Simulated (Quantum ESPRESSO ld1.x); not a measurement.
ld1.x (Quantum ESPRESSO 7.5) input

```
 &input
    zed=101.0,
    iswitch=1,
    rel=1,
    lsd=1,
    dft='PZ',
    config='[Hg] 5f14 6p5 7s1',
    verbosity='high',
    prefix='ld1',
    max_out_wfc=37,
    file_charge='ld1.rho',
 /
```

Command: `OMP_NUM_THREADS=1 ld1.x < ld1.in > ld1.out`

Standard output:

```
     Program LD1 v.7.5 starts

     --------------------------- All-electron run ----------------------------

     scalar relativistic calculation

     atomic number is101.00
     dft =PZ   lsd =1 sic =0 latt =0  beta=0.20 tr2=1.0E-14
     Exchange-correlation= PZ
                           (   1   1   0   0   0   0   0)
     mesh =2153 r(mesh) =  99.57185 a.u. xmin = -8.00 dx = 0.00800
     1 Ry =  13.60569312 eV, c = 137.03599908

     n l     nl                  e(Ry)          e(Ha)          e(eV)
     1 0     1S 1( 1.00)  -10774.264144766   -5387.132072383-146591.3315798
     2 0     2S 1( 1.00)   -2090.718200276   -1045.359100138 -28445.6702396
     2 1     2P 1( 3.00)   -1668.038805028    -834.019402514 -22694.8240985
     3 0     3S 1( 1.00)    -543.090653926    -271.545326963  -7389.1247753
     3 1     3P 1( 3.00)    -428.398205970    -214.199102985  -5828.6545249
     4 0     4S 1( 1.00)    -145.623503618     -72.811751809  -1981.3087017
     4 1     4P 1( 3.00)    -108.374769025     -54.187384513  -1474.5138496
     3 2     3D 1( 5.00)    -343.992817966    -171.996408983  -4680.2607178
     5 0     5S 1( 1.00)     -33.824045930     -16.912022965   -460.1995891
     5 1     5P 1( 3.00)     -21.819810094     -10.909905047   -296.8736401
     4 2     4D 1( 5.00)     -76.235554176     -38.117777088  -1037.2375552
     6 0     6S 1( 1.00)      -5.052366405      -2.526183203    -68.7409469
     5 2     5D 1( 5.00)     -10.766369176      -5.383184588   -146.4839151
     4 3     4F 1( 7.00)     -43.910989534     -21.955494767   -597.4394483
     5 3     5F 1( 7.00)      -0.837543373      -0.418771687    -11.3953581
     6 1     6P 1( 3.00)      -2.383622714      -1.191811357    -32.4308392
     7 0     7S 1( 1.00)      -0.760903660      -0.380451830    -10.3526217
     1 0     1S 2( 1.00)  -10774.259750505   -5387.129875253-146591.2717928
     2 0     2S 2( 1.00)   -2090.715737767   -1045.357868884 -28445.6367355
     2 1     2P 2( 3.00)   -1668.035714489    -834.017857244 -22694.7820495
     3 0     3S 2( 1.00)    -543.088823141    -271.544411570  -7389.0998662
     3 1     3P 2( 3.00)    -428.396290981    -214.198145490  -5828.6284701
     4 0     4S 2( 1.00)    -145.620329371     -72.810164685  -1981.2655139
     4 1     4P 2( 3.00)    -108.371294189     -54.185647094  -1474.4665721
     3 2     3D 2( 5.00)    -343.990885051    -171.995442526  -4680.2344191
     5 0     5S 2( 1.00)     -33.818345268     -16.909172634   -460.1220276
     5 1     5P 2( 3.00)     -21.813924920     -10.906962460   -296.7935683
     4 2     4D 2( 5.00)     -76.231901218     -38.115950609  -1037.1878542
     6 0     6S 2( 1.00)      -5.012638270      -2.506319135    -68.2004180
     5 2     5D 2( 5.00)     -10.757151790      -5.378575895   -146.3585061
     4 3     4F 2( 7.00)     -43.907651164     -21.953825582   -597.3940275
     5 3     5F 2( 7.00)      -0.809883872      -0.404941936    -11.0190314
     6 1     6P 2( 2.00)      -2.332189110      -1.166094555    -31.7310493
     7 0     7S 2( 0.00)      -0.698518106      -0.349259053     -9.5038230

     final scf error:  2.7E-15 reached in  25 iterations

     Etot =  -71271.661886 Ry,  -35635.830943 Ha, -969700.359983 eV
     Total magnetization:    2.00 Bohr mag.

     Ekin =   88106.468599 Ry,   44053.234300 Ha, 1198749.573909 eV
     Encl = -184424.761766 Ry,  -92212.380883 Ha,-2509226.712864 eV
     Eh   =   26135.737791 Ry,   13067.868896 Ha,  355594.827932 eV
     Exc  =   -1089.106510 Ry,    -544.553255 Ha,  -14818.048959 eV

     normalization and overlap integrals

     s(1S/1S) =  1.000000  <r> =   0.0118  <r2> =    0.0002  r(max) =   0.0067
     s(1S/2S) = -0.069056
     s(1S/3S) = -0.029886
     s(1S/4S) = -0.015377
     s(1S/5S) = -0.008058
     s(1S/6S) = -0.003546
     s(1S/7S) = -0.001130
     s(2S/2S) =  1.000000  <r> =   0.0494  <r2> =    0.0029  r(max) =   0.0415
     s(2S/3S) = -0.020113
     s(2S/4S) = -0.009824
     s(2S/5S) = -0.005082
     s(2S/6S) = -0.002229
     s(2S/7S) = -0.000710
     s(2P/2P) =  1.000000  <r> =   0.0475  <r2> =    0.0028  r(max) =   0.0365
     s(2P/3P) = -0.014615
     s(2P/4P) = -0.006835
     s(2P/5P) = -0.003396
     s(2P/6P) = -0.001261
     s(3S/3S) =  1.000000  <r> =   0.1279  <r2> =    0.0188  r(max) =   0.1182
     s(3S/4S) = -0.007376
     s(3S/5S) = -0.003653
     s(3S/6S) = -0.001587
     s(3S/7S) = -0.000505
     s(3P/3P) =  1.000000  <r> =   0.1347  <r2> =    0.0211  r(max) =   0.1240
     s(3P/4P) = -0.005903
     s(3P/5P) = -0.002807
     s(3P/6P) = -0.001033
     s(4S/4S) =  1.000000  <r> =   0.2745  <r2> =    0.0850  r(max) =   0.2631
     s(4S/5S) = -0.002733
     s(4S/6S) = -0.001152
     s(4S/7S) = -0.000365
     s(4P/4P) =  1.000000  <r> =   0.3005  <r2> =    0.1025  r(max) =   0.2850
     s(4P/5P) = -0.002158
     s(4P/6P) = -0.000774
     s(3D/3D) =  1.000000  <r> =   0.1231  <r2> =    0.0177  r(max) =   0.1016
     s(3D/4D) = -0.004331
     s(3D/5D) = -0.001840
     s(5S/5S) =  1.000000  <r> =   0.5549  <r2> =    0.3443  r(max) =   0.5320
     s(5S/6S) = -0.000804
     s(5S/7S) = -0.000251
     s(5P/5P) =  1.000000  <r> =   0.6323  <r2> =    0.4490  r(max) =   0.5998
     s(5P/6P) = -0.000530
     s(4D/4D) =  1.000000  <r> =   0.3104  <r2> =    0.1107  r(max) =   0.2873
     s(4D/5D) = -0.001595
     s(6S/6S) =  1.000000  <r> =   1.2326  <r2> =    1.7004  r(max) =   1.1195
     s(6S/7S) = -0.000138
     s(5D/5D) =  1.000000  <r> =   0.7310  <r2> =    0.6074  r(max) =   0.6656
     s(4F/4F) =  1.000000  <r> =   0.2996  <r2> =    0.1041  r(max) =   0.2448
     s(4F/5F) = -0.000834
     s(5F/5F) =  1.000000  <r> =   1.1155  <r2> =    1.5721  r(max) =   0.8129
     s(6P/6P) =  1.000000  <r> =   1.5955  <r2> =    2.8809  r(max) =   1.3783
     s(7S/7S) =  1.000000  <r> =   3.3897  <r2> =   12.8858  r(max) =   2.9473
     s(1S/1S) =  1.000000  <r> =   0.0118  <r2> =    0.0002  r(max) =   0.0067
     s(1S/2S) = -0.069056
     s(1S/3S) = -0.029886
     s(1S/4S) = -0.015377
     s(1S/5S) = -0.008058
     s(1S/6S) = -0.003556
     s(1S/7S) = -0.001119
     s(2S/2S) =  1.000000  <r> =   0.0494  <r2> =    0.0029  r(max) =   0.0415
     s(2S/3S) = -0.020113
     s(2S/4S) = -0.009824
     s(2S/5S) = -0.005082
     s(2S/6S) = -0.002235
     s(2S/7S) = -0.000703
     s(2P/2P) =  1.000000  <r> =   0.0475  <r2> =    0.0028  r(max) =   0.0365
     s(2P/3P) = -0.014615
     s(2P/4P) = -0.006835
     s(2P/5P) = -0.003396
     s(2P/6P) = -0.001266
     s(3S/3S) =  1.000000  <r> =   0.1279  <r2> =    0.0188  r(max) =   0.1182
     s(3S/4S) = -0.007376
     s(3S/5S) = -0.003653
     s(3S/6S) = -0.001591
     s(3S/7S) = -0.000500
     s(3P/3P) =  1.000000  <r> =   0.1347  <r2> =    0.0211  r(max) =   0.1240
     s(3P/4P) = -0.005903
     s(3P/5P) = -0.002807
     s(3P/6P) = -0.001037
     s(4S/4S) =  1.000000  <r> =   0.2745  <r2> =    0.0850  r(max) =   0.2631
     s(4S/5S) = -0.002733
     s(4S/6S) = -0.001155
     s(4S/7S) = -0.000361
     s(4P/4P) =  1.000000  <r> =   0.3005  <r2> =    0.1025  r(max) =   0.2850
     s(4P/5P) = -0.002158
     s(4P/6P) = -0.000776
     s(3D/3D) =  1.000000  <r> =   0.1231  <r2> =    0.0177  r(max) =   0.1016
     s(3D/4D) = -0.004331
     s(3D/5D) = -0.001841
     s(5S/5S) =  1.000000  <r> =   0.5549  <r2> =    0.3443  r(max) =   0.5320
     s(5S/6S) = -0.000806
     s(5S/7S) = -0.000249
     s(5P/5P) =  1.000000  <r> =   0.6322  <r2> =    0.4488  r(max) =   0.5998
     s(5P/6P) = -0.000532
     s(4D/4D) =  1.000000  <r> =   0.3104  <r2> =    0.1107  r(max) =   0.2873
     s(4D/5D) = -0.001596
     s(6S/6S) =  1.000000  <r> =   1.2306  <r2> =    1.6950  r(max) =   1.1195
     s(6S/7S) = -0.000137
     s(5D/5D) =  1.000000  <r> =   0.7306  <r2> =    0.6066  r(max) =   0.6656
     s(4F/4F) =  1.000000  <r> =   0.2996  <r2> =    0.1041  r(max) =   0.2448
     s(4F/5F) = -0.000839
     s(5F/5F) =  1.000000  <r> =   1.1058  <r2> =    1.5386  r(max) =   0.8064
     s(6P/6P) =  1.000000  <r> =   1.5915  <r2> =    2.8658  r(max) =   1.3783
     s(7S/7S) =  1.000000  <r> =   3.4311  <r2> =   13.2578  r(max) =   2.9473

     ------------------------ End of All-electron run ------------------------
```

Run on one thread of a shared host, so times are rough (Intel(R) Xeon(R) Processor @ 2.60GHz): 0.92 s of CPU time, 0.94 s wall, 25 iterations on 2153 mesh points.
